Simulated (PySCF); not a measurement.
Identify the unknown among the candidates.

All candidates are C7H10.

| technique | computed result |
| --- | --- |
| Polarisability | 87.1 au [CAM-B3LYP/def2-SVPD] |
| Couplings | largest of the computed one-bond spin–spin couplings (means over like bonds): 13C–1H +168.7 (×3), 13C–1H +165.2 (×3), 13C–1H +162.7 (×3), 13C–1H +132.8, 13C–13C +77.6 (×3), 13C–13C +43.9 (×3) Hz [B3LYP/pcJ-1, spin–dipole term left out] |
| 13C NMR | chemical shifts (computed TMS as zero) by class: 148.8 (3 C), 123.2 (3 C), 58.4 (1 C) ppm [GIAO PBE0/pcSseg-1] |
| Valence photoelectron | vertical ionisation energy: 9.45 eV [ΔSCF CAM-B3LYP/def2-SVPD] |
| UV, first state | lowest singlet excitation: 6.74 eV (184 nm, f = 0.305) [TDDFT CAM-B3LYP/def2-SVPD] |
| XPS | C1s 290.1 (×3), C1s 290.4 (×3), C1s 290.9 eV [ΔSCF SCAN, pcX-2 on the ionised atom, pcseg-1 elsewhere, spin-free X2C] |
| Rotational structure | rotational constants A, B, C: 3.062, 2.174, 1.389 GHz [PBE0-D3(BJ)/def2-SVP] |
| Triplet | lowest triplet excitation (Tamm–Dancoff): 4.28 eV [TDA CAM-B3LYP/def2-SVPD] |

Gas-phase values; electronic properties from PySCF, density fitting. Levels stand in brackets. Isolated species at its PBE0-D3(BJ)/def2-SVP geometry (one conformer only). NMR values are class means; diastereotopic atoms form classes of their own.

Task: Which candidate is it?
A. `C=CC(C=C)C=C`
B. `C1=C[C@H]2CC[C@@H]1C2`
C. `C=C/C=C/C(=C)C`
D. `C=C/C=C\CC=C`

Result: A. It is `C=CC(C=C)C=C`. Numbering: `[CH2:1]=[CH:2][CH:3]([CH:4]=[CH2:5])[CH:6]=[CH2:7]`. Its formula, C7H10, gives 3 degrees of unsaturation: 0 rings and 3 π bonds in the structure found. 7 carbons fall into 3 classes; from least to most shielded: alkene CH carbon [C2/C4/C6] (148.8 ppm, 3 C, up to 3.4 ppm apart in this geometry), terminal =CH2 carbon [C1/C5/C7] (123.2 ppm, 3 C, up to 2.2 ppm apart in this geometry), allylic carbon [C3] (58.4 ppm). The couplings run between: +168.7 Hz, terminal =CH2 carbon [C1] and its hydrogen (with 2 like pairs); +165.2 Hz, terminal =CH2 carbon [C1] and its hydrogen (with 2 like pairs); +162.7 Hz, alkene CH carbon [C2] and its hydrogen (with 2 like pairs); +132.8 Hz, allylic carbon [C3] and its hydrogen; +77.6 Hz, terminal =CH2 carbon [C1] and alkene CH carbon [C2] (with 2 like pairs); +43.9 Hz, alkene CH carbon [C2] and allylic carbon [C3] (with 2 like pairs). The core levels belong to: C1s 290.1 eV, terminal =CH2 carbon [C1/C5/C7]; C1s 290.4 eV, alkene CH carbon [C2/C4/C6]; C1s 290.9 eV, allylic carbon [C3]. One atom of each topological class was ionised and stands for its class. The hole state at 290.4 eV has ⟨S²⟩ = 0.84 against 0.75, so that value is less sure. The first electron is taken from the HOMO, whose largest Löwdin shares are 0.22 on a terminal =CH2 carbon, 0.20 on an alkene CH carbon, 0.13 on a terminal =CH2 carbon and 0.12 on an alkene CH carbon. The optimised geometry has point group C1 and is an asymmetric top.

The others, at the same levels:
- `C1=C[C@H]2CC[C@@H]1C2` fails: its computed core binding energies are C1s 289.8 (×2), C1s 290.3, C1s 290.3 (×2), C1s 290.4 (×2) eV, rotational constant A is 3.957 GHz (against 3.062 GHz) and smallest rotational constant is 3.032 GHz (against 1.389 GHz).
- `C=C/C=C/C(=C)C` fails: its computed lowest singlet excitation is 4.91 eV (253 nm, f = 1.045) (against 6.74 eV), vertical ionisation energy is 7.99 eV (against 9.45 eV) and lowest triplet excitation (Tamm–Dancoff) is 2.57 eV (against 4.28 eV).
- `C=C/C=C\CC=C` fails: it has 7 carbon classes against 3; its computed 13C shifts are 146.0 (1 C), 139.2 (1 C), 139.1 (1 C), 137.5 (1 C), 125.4 (1 C), 123.6 (1 C), 37.6 (1 C) ppm, lowest singlet excitation is 5.58 eV (222 nm, f = 0.886) (against 6.74 eV) and vertical ionisation energy is 8.50 eV (against 9.45 eV).

Each candidate is one conformer, not necessarily the lowest. Dipoles, sizes and rotational constants follow the conformer. The torsions of the flexible species, by atom-mapped SMILES:
- `[CH2:1]=[CH:2][CH:3]([CH:4]=[CH2:5])[CH:6]=[CH2:7]`: C1–C2–C3–C4 116°, C2–C3–C4–C5 132°, C2–C3–C6–C7 122°
- `[CH2:1]=[CH:2]/[CH:3]=[CH:4]/[C:5](=[CH2:6])[CH3:7]`: C1–C2–C3–C4 180°, C3–C4–C5–C6 180°
- `[CH2:1]=[CH:2]/[CH:3]=[CH:4]\[CH2:5][CH:6]=[CH2:7]`: C1–C2–C3–C4 180°, C3–C4–C5–C6 -114°, C4–C5–C6–C7 -116°

The conformers of `C1=C[C@H]2CC[C@@H]1C2` aren't listed.

Cost: 10 timed runs behind this (inputs of 17 atoms) took 19 s to 3.8 min of wall time each (median 54 s), on one thread (processor not recorded). Among them: PBE0/pcSseg-1 NMR shielding (2 runs), 19 to 20 s each; PBE0-D3(BJ)/def2-SVP geometry optimisation (2 runs), 29 to 40 s each; B3LYP/pcJ-1 indirect spin-spin coupling, 73 s; TDDFT CAM-B3LYP/def2-SVPD (3 runs), 1.9 to 3.8 min each. Each time covers all that its run computed.
